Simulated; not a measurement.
Results of a calculation; reference values are marked as such.
Neutral copernicium, 112 electrons, occupied as [Rn] 5f14 6d10 7s2 (a chosen configuration; the ground configuration is not known). Code: a radial shooting solver on a logarithmic mesh with Libxc functionals. Model: Dirac Kohn-Sham, LDA (Slater exchange, Perdew-Wang correlation), spin-unpolarised, spherical densities, finite nucleus; Fermi nuclear charge, rms radius 6.07 fm (estimated from 0.836 A^(1/3) + 0.57 fm).

Radial electron density D(r) = 4 pi r^2 rho(r):

```
   r/bohr * D(r) (the largest magnitude, 231, reaches the edge; | marks zero)
 0.002112 |                                *
 0.002478 |                                    *
 0.002885 |                                       *
 0.003386 |                                           *
 0.003941 |                                             *
 0.004588 |                                               *
 0.005385 |                                                *
 0.006268 |                                               *
 0.007356 |                                              *
 0.008564 |                                            *
  0.01005 |                                          *
   0.0117 |                                        *
  0.01362 |                                       *
  0.01598 |                                         *
  0.01861 |                                           *
  0.02184 |                                               *
  0.02542 |                                                   *
  0.02983 |                                                     *
  0.03473 |                                                    *
  0.04043 |                                                 *
  0.04744 |                                             *
  0.05523 |                                            *
  0.06481 |                                               *
  0.07546 |                                                   *
  0.08855 |                                                      *
   0.1031 |                                                   *
     0.12 |                                            *
   0.1408 |                                      *
   0.1639 |                                      *
   0.1924 |                                         *
    0.224 |                                         *
   0.2628 |                                   *
    0.306 |                         *
   0.3562 |                  *
    0.418 |                 *
   0.4866 |                 *
   0.5711 |                *
   0.6648 |            *
   0.7802 |         *
   0.9083 |      *
    1.057 |     *
    1.241 |   *
    1.445 |  *
    1.695 | *
    1.973 | *
    2.316 |*
    2.696 |*
    3.139 *
    3.683 *
    4.288 *
    5.032 *
    5.858 *
    6.874 *
    8.003 *
```

D(r) has 5 maxima, at r = 0.00560, 0.0308, 0.0893, 0.210, 0.483 bohr, and minima at 0.0134, 0.0539, 0.154, 0.415 bohr, inside which lie 2.25, 10.52, 30.34, 63.64 electrons.

Run time: the calculation behind this took 2.6 s of wall time on one thread (processor not recorded).
